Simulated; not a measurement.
A set of 12 reactions (ligand exchange), with CCSD(T)/CBS values in kJ/mol:

| reaction | ΔE |
| --- | --- |
| `FC([SiH3])(Cl)Br` + `[OH][Al]([Cl])[Cl]` → `[SiH3][O][Al]([Cl])[Cl]` + `FC(Cl)Br` | -119.4 |
| `[CH3][GeH]([OH])[F]` + `CC(C)(C)N` → `[CH3][GeH]([F])[NH]C(C)(C)C` + H₂O | 16.5 |
| `C[O][GeH]([F])[SeH]` + CH₃NH₂ → `C[NH][GeH]([F])[O]C` + H₂Se | 36.3 |
| `[SiH3]N[SiH2][SiH2]Cl` + `O[Si]1(O)CO1` → `O[Si]1(O[SiH3])CO1` + `N[SiH2][SiH2]Cl` | -48.9 |
| `[CH3][Ge]([NH2])([OH])[Cl]` + H–F → `[CH3][Ge]([OH])([F])[Cl]` + NH₃ | -50.8 |
| `[AlH2][SiH2]Cl` + H–F → `F[SiH2][AlH2]` + HCl | -23.6 |
| `[NH2][Zn][Br]` + CH₃SH → `C[S][Zn][NH2]` + HBr | 67.9 |
| `CNB(C)[SiH3]` + H₂S → `CB([SiH3])S` + CH₃NH₂ | 48.9 |
| `[CH3][Sc]([Cl])[Cl]` + HCl → `[Cl][Sc]([Cl])[Cl]` + CH₄ | -230.7 |
| `[F][Hf]([Cl])([Cl])[Cl]` + HCl → `[Cl][Hf]([Cl])([Cl])[Cl]` + H–F | 12.6 |
| `[OH][GeH2][NH][SiH](O)Cl` + `N[SiH](O)Cl` → `O[Si@@H](Cl)N[Si@@H](O)Cl` + `[NH2][GeH2][OH]` | 18.5 |
| `[NH2][Sn][O][SiH3]` + `[SiH3]N[SiH3]` → `[NH2][Sn][N]([SiH3])[SiH3]` + `O[SiH3]` | 28.8 |

Gas-phase electronic energies from the program, PBE0-D4/def2-TZVP geometries. CCSD(T)/CBS is the MP2 limit (def2-TZVPP, def2-QZVPP) plus CCSD(T) − MP2 in def2-TZVPP, frozen cores. This one scheme is used for every species. Functionals use def2-TZVPP. B3LYP here is the variant with VWN-RPA as its local correlation; programs differ in this. def2 core potentials past Kr. For Br, Ge, Hf, Sc, Se, Sn outer-core shells are correlated without core-valence functions, which leaves a few kJ/mol of doubt a bond. Scalar relativity is left out up to krypton. One conformer a species, not always the lowest.

**Question.** Give the mean, mean absolute and largest difference (level minus CCSD(T)/CBS, kJ/mol) for: PBE-D4, r2SCAN-D4, ωB97X-V, ωB97M-V, B2PLYP, PBE, r2SCAN, B3LYP, CCSD/def2-TZVPP, CCSD(T)/def2-TZVPP, HF/def2-QZVPP, SCS-MP2/def2-QZVPP, MP2/CBS(def2), CCSD/CBS(def2). (An estimate is asked.)

**Answer.** The calculation gave: 
| level | mean | mean absolute | largest |
| --- | --- | --- | --- |
| PBE-D4 | 2.6 | 6.5 | 16.0 |
| r2SCAN-D4 | 0.1 | 5.6 | -11.7 |
| ωB97X-V | 1.0 | 4.5 | 14.7 |
| ωB97M-V | 1.4 | 3.4 | 10.7 |
| B2PLYP | -0.5 | 6.7 | 14.5 |
| PBE | 3.1 | 7.5 | 15.7 |
| r2SCAN | 0.3 | 6.3 | 14.0 |
| B3LYP | 0.7 | 9.4 | 21.8 |
| CCSD/def2-TZVPP | -0.7 | 4.2 | -9.8 |
| CCSD(T)/def2-TZVPP | -0.8 | 2.5 | 4.3 |
| HF/def2-QZVPP | -3.1 | 18.2 | -40.9 |
| SCS-MP2/def2-QZVPP | -1.5 | 3.0 | -8.3 |
| MP2/CBS(def2) | -0.8 | 3.2 | -8.3 |
| CCSD/CBS(def2) | 0.1 | 2.6 | -6.2 |

The largest T1 diagnostic in the set is 0.016, for `[NH2][Sn][O][SiH3]` (customary mark 0.02).

CCSD(T)/CBS is a level of theory with its own doubt, and the functionals carry their triple-zeta basis error, so these figures describe this set and don't rank the functionals.

Wall-clock times of runs on species here (2 to 22 atoms): PBE-D4/def2-TZVPP single point (43 runs), 0.2 to 7 s each on 2 to 6 threads, plus one NVIDIA H100 GPU for 6 of the runs; CCSD(T)/def2-QZVPP single point (10 runs), 0.75 to 17 s each on 2 to 4 threads, plus one NVIDIA H100 GPU for one of the runs; MP2/def2-QZVPP single point (31 runs), 3.6 to 62 s each on 2 to 6 threads, plus one NVIDIA H100 GPU for 9 of the runs; PBE0-D4/def2-TZVP vibrational analysis (34 runs), 0.8 s to 5.1 min each on 2 to 4 threads, plus one NVIDIA H100 GPU for 2 of the runs. They ran on various AMD EPYC, Arm Neoverse and Intel Xeon processors (where recorded). Some hosts and some GPUs were shared, so the times are rough. The program was a development build.
